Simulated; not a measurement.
Reaction (cleavage of the Si–B bond): `CB[Si](F)(F)F` + HBr → `F[Si](F)(F)Br` + `BC`

Gas-phase electronic energies from the program, PBE0-D4/def2-TZVP geometries. CCSD(T)/CBS is the MP2 limit (def2-TZVPP, def2-QZVPP) plus CCSD(T) − MP2 in def2-TZVPP, frozen cores. This one scheme is used for every species. DFT in def2-TZVPP. HSE06 is defined as in plane-wave codes. For Br outer-core shells are correlated without core-valence functions, which leaves a few kJ/mol of doubt a bond. Scalar relativity is left out up to krypton. One conformer a species, not always the lowest.

```tsv
level	ΔE (kcal/mol)
PBE0-D4	-22.2
CAM-B3LYP-D4	-22.4
PBE-QIDH	-24.5
HSE06	-22.4
MP2/def2-SVP	-22.1
MP2/def2-QZVPP	-26.3
SCS-MP2/def2-QZVPP	-25.6
MP2/CBS(def2)	-26.7
```

**Question.** What does CCSD(T)/CBS give? (Best estimate.)

**Answer.** Computed: -24.1 kcal/mol. The listed levels differ from it by 1.9, 1.7, -0.4, 1.7, 2.0, -2.2, -1.5, -2.6 kcal/mol.

**Question.** What do rigid-rotor, harmonic-oscillator terms from PBE0-D4/def2-TZVP frequencies (298.15 K, 1 bar) make of the CCSD(T)/CBS value? (Estimate.)

**Answer.** Computed: ΔZPE = +1.4 kcal/mol, ΔH = -23.4 kcal/mol, ΔS = -6 J/(mol·K), ΔG = -22.9 kcal/mol. Modes under 50 cm⁻¹ make the entropy rough.

Largest T1 diagnostic among the species: 0.012.

In def2-TZVPP, CCSD(T) changes the Hartree–Fock value by +3.4 kcal/mol (the triples alone add +0.2 kcal/mol) and MP2 changes it by +0.8 kcal/mol. Leaving LDA and LC-ωPBE aside and taking each functional with its dispersion term where it has one, the values, not all of them listed here, spread over 4.1 kcal/mol, from r2SCAN0-D4 to PBE-D4. From PBE to PBE0 (25 % exact exchange), in def2-TZVPP and without D4, ΔE moves by −1.7 kcal/mol.

CCSD(T)/CBS has its own doubt, a few kJ/mol and more with outer-core shells, so smaller differences from it don't rank the levels.

Wall-clock times of runs on species here (2 to 10 atoms): LC-wPBE/def2-TZVPP single point (2 runs), 0.55 to 1.5 s each on 2 threads; r2SCAN0-D4/def2-TZVPP single point (4 runs), 0.9 to 8 s each on 2 to 4 threads; CCSD(T)/def2-QZVPP single point (2 runs), 6.5 s each on 2 threads, plus one NVIDIA H100 GPU for one of the runs; PBE0-D4/def2-TZVP vibrational analysis (4 runs), 3.5 s to 2.6 min each on 2 to 4 threads. The processor was AMD EPYC 7R13 (where recorded). Some hosts and some GPUs were shared, and the program was a development build.
